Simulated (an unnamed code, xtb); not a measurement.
# Isomers of C5H11Al in order of energy

10 gas-phase structures of C5H11Al, from a drawn sample of its isomers (lower ones may exist). Each was relaxed with GFN2-xTB; where two conformers were screened, the lower at r2SCAN-D4/def2-SVP is listed:

A. `[CH3][AlH][CH]1CCC1`, a singlet
B. `CC1(C)C[C@@H]1[AlH2]`, a singlet
C. a singlet given by its coordinates
D. `CC[C@@H]1C[C@H]1[AlH2]`, a singlet
E. `CC/C=[CH]/[AlH][CH3]`, a singlet
F. `[CH3][Al]1[CH2]CC[CH2]1`, a singlet
G. `[AlH2][CH]1CCCC1`, a singlet
H. a singlet given by its coordinates
I. `C[C@@H]1CC[CH2][AlH]1`, a singlet
J. `C[C@@H]1C[CH2][AlH][CH2]1`, a singlet

H (Å):

```xyz
17

C     1.3645    0.1024   -0.4404
C     1.0927    1.2513    0.1936
C     1.4142    2.5809   -0.4039
C     0.3657    1.2738    1.5042
C    -0.5904    0.0659    1.6494
Al   -1.0648   -0.1869   -0.2924
H     1.2614   -0.8548    0.0563
H     1.9133    0.0922   -1.3688
H     2.0615    2.4860   -1.2720
H     0.4866    3.0655   -0.7116
H     1.8944    3.2219    0.3342
H     1.0947    1.3094    2.3217
H    -0.2082    2.2033    1.5528
H    -0.0307   -0.7923    2.0540
H    -1.3250    0.3058    2.4268
H    -1.6625    1.0406   -1.0469
H    -1.1219   -1.5516   -1.0268
```

Close contacts (Å): C1–C2 1.34, C1–Al6 2.45, C2–C3 1.49, C2–C4 1.50, C4–C5 1.55, C5–Al6 2.01, C1–H7 1.08, C1–H8 1.08, C3–H9 1.09, C3–H10 1.09, C3–H11 1.09, C4–H12 1.10, C4–H13 1.09, C5–H14 1.10, C5–H15 1.10, Al6–H16 1.56, Al6–H17 1.55.

C (Å):

```xyz
17

C    -1.0979    1.4979    1.1107
C    -0.2983    0.3501    0.6026
C     0.6708    0.4993   -0.3095
C     1.4905   -0.6587   -0.7888
C     1.0444    1.8468   -0.8256
Al    1.6175    2.6456    0.9374
H    -0.4136    2.3108    1.4552
H    -1.7275    1.9379    0.3355
H    -1.7259    1.2097    1.9491
H    -0.5472   -0.6310    0.9793
H     1.3998   -0.7695   -1.8694
H     1.1816   -1.5865   -0.3138
H     2.5414   -0.4785   -0.5589
H     0.1609    2.3818   -1.2009
H     1.7405    1.7582   -1.6637
H     1.7661    4.1696    1.1956
H     2.0735    1.6911    2.0727
```

Close contacts (Å): C1–C2 1.49, C2–C3 1.34, C3–C4 1.50, C3–C5 1.49, C5–Al6 2.02, C1–H7 1.12, C1–H8 1.09, C1–H9 1.09, C2–H10 1.08, C4–H11 1.09, C4–H12 1.09, C4–H13 1.09, C5–H14 1.10, C5–H15 1.09, Al6–H7 2.12, Al6–H16 1.55, Al6–H17 1.55.

**Question.** Which do you expect lowest at r2SCAN-D4/def2-SVP, and how would the others follow?

**Answer.** Calculated order at r2SCAN-D4/def2-SVP: F (0.0), J (8.8), I (12.6), E (18.0), G (18.6), H (23.5), C (27.8), A (30.2), B (31.5), D (32.5) kcal/mol. Less than 1 kcal/mol parts E and G, so the order within that pair means little.

Energies above the lowest of each column, in kcal/mol; the last columns are at B3LYP-D3(BJ)/def2-SVP geometries and were run for some of them only (a dash: not run or not comparable):

```tsv
structure	GFN2-xTB	HF/STO-3G	r2SCAN-D4/def2-SVP	B3LYP-D3(BJ)/def2-SVP	CCSD(T)/def2-SVP + ΔMP2/def2-TZVPP
F	25.8	0.0	0.0	0.0	0.0
J	14.8	13.2	8.8	7.0	7.8
I	19.7	15.6	12.6	10.3	12.1
E	30.0	46.4	18.0	13.6	–
G	0.0	22.1	18.6	15.2	–
H	15.2	61.9	23.5	–	–
C	12.5	66.8	27.8	–	–
A	25.4	33.8	30.2	–	–
B	11.5	56.6	31.5	–	–
D	15.8	56.4	32.5	–	–
```

CCSD(T)/def2-SVP + ΔMP2/def2-TZVPP puts F lowest of those it was run on; GFN2-xTB picks G. Flexible structures stand in one conformer each, not always the lowest. F keeps a small imaginary mode. Frequencies (GFN2-xTB) were run for F, I, J alone. ΔMP2 is the change of the MP2 energy from the smaller to the larger basis.

Over these structures GFN2-xTB departs from r2SCAN-D4/def2-SVP by 12.8 kcal/mol on average once a common shift is removed. The r2SCAN-D4/def2-SVP energy: about 2.3 s on a shared host (unnamed code).

Hardware for the timed runs behind this: 4 threads of Arm Neoverse V1. The machines were shared, and the unnamed code was a development build.
